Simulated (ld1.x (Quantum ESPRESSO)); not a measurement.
# Logarithmic derivatives: Mo, TM

* Element: Mo
* Generator: ld1.x (Quantum ESPRESSO) 7.5
* Type: norm-conserving Troullier–Martins (Kleinman–Bylander form)
* Functional: LDA (PZ)
* Relativity: scalar-relativistic
* Frozen core: [Ar] 3d10 4s2
* Valence charge: 12
* Reference configuration: 4p6 4d5 5s0.75 5p0.25
* Partial waves: 5s (bound): rc 2.85 bohr; 4p (bound): rc 1.20 bohr; 4d (bound): rc 2.55 bohr; 4f channel at 0.1 Ry: rc 2.90 bohr
* Local potential: all-electron potential smoothed inside 2.75 bohr (lloc = -1)
* Core correction: none

Occupied shells without a wave of their own: 5p. They enter only through the test configuration that unscreens the potential.

The phase is arctan(r·u′/u) with u = r·R(r), unwrapped; energies in Ry, scanned from -5 to 5 Ry. A pole is an energy at which the radial function vanishes at the test radius. The pseudo phase is shifted by a multiple of π to meet the all-electron one at the reference energy, and phase errors are pseudo minus all-electron; the curves can meet again beyond the range given. Levels narrower than the energy grid can be missing from the lists of poles.

| channel | radius (bohr) | reference energy (Ry) | poles, all-electron | poles, pseudo | unbroken range about the reference energy with phases within 0.05 rad | phase error 1 Ry above the reference energy (rad) |
| --- | --- | --- | --- | --- | --- | --- |
| s | 3.14 | -0.34 | -4.75, 1.11 | 0.49, 1.44 | -4.7 to 0.3 | -2.642 |
| p | 3.14 | -2.86 | -2.84, 2.04 | -2.84, 2.35 | below -0.3 | +0.002 |
| d | 3.14 | -0.31 | -0.07, 3.83 | -0.07, 4.32 | below 1.0 | +0.018 |
| f | 3.14 | 0.10 | 2.46 | 2.61 | below 2.8 | +0.018 |

Phases in the p channel:

```tsv
E (Ry)	all-electron	pseudo
-5.00	1.420	1.420
-4.74	1.415	1.415
-4.48	1.409	1.409
-4.22	1.403	1.403
-3.96	1.396	1.396
-3.70	1.387	1.388
-3.44	1.376	1.376
-3.18	1.355	1.355
-2.92	1.166	1.167
-2.66	-1.743	-1.743
-2.40	-1.775	-1.775
-2.14	-1.796	-1.795
-1.88	-1.817	-1.816
-1.62	-1.842	-1.839
-1.36	-1.873	-1.869
-1.10	-1.914	-1.908
-0.84	-1.972	-1.961
-0.58	-2.063	-2.042
-0.32	-2.222	-2.177
-0.06	-2.549	-2.435
0.20	-3.227	-2.971
0.46	-3.938	-3.712
0.72	-4.293	-4.167
0.98	-4.464	-4.386
1.24	-4.562	-4.505
1.50	-4.626	-4.580
1.76	-4.673	-4.633
2.02	-4.710	-4.673
2.28	-4.742	-4.705
2.54	-4.771	-4.733
2.80	-4.800	-4.758
3.06	-4.831	-4.783
3.32	-4.866	-4.808
3.58	-4.909	-4.836
3.84	-4.967	-4.868
4.10	-5.054	-4.907
4.36	-5.206	-4.960
4.62	-5.527	-5.037
4.88	-6.258	-5.167
```

Cost: the calculation behind this took 3.1 s (wall time) on one thread (processor not recorded).
